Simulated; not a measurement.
Bonds to the group Y in football cage [(HSn)11(YSn)O14(OH)6]2+, five-coordinate site. Gas-phase values, no solvent. Each species was relaxed from one start; no search for lower structures was made at this level. In the def2 sets, heavy atoms carry core potentials. Strings in code marks are SMILES.

Calculation: B3LYP-D3(BJ)/def2-SVP // PBE-D3(BJ)/def2-SVP run with an electronic-structure code. B3LYP has the VWN-RPA correlation part, as in Gaussian.

```csv
species,vertical electron affinity (Delta-SCF) (eV),HOMO (eV),LUMO (eV)
"Y = methyl (football cage [(HSn)11(methylSn)O14(OH)6]2+, five-coordinate site)",6.55,-13.17,-7.67
"Y = vinyl (football cage [(HSn)11(vinylSn)O14(OH)6]2+, five-coordinate site)",6.55,-12.83,-7.66
Y = allyl,6.54,-11.59,-7.64
Y = benzyl,6.51,-11.44,-7.60
```
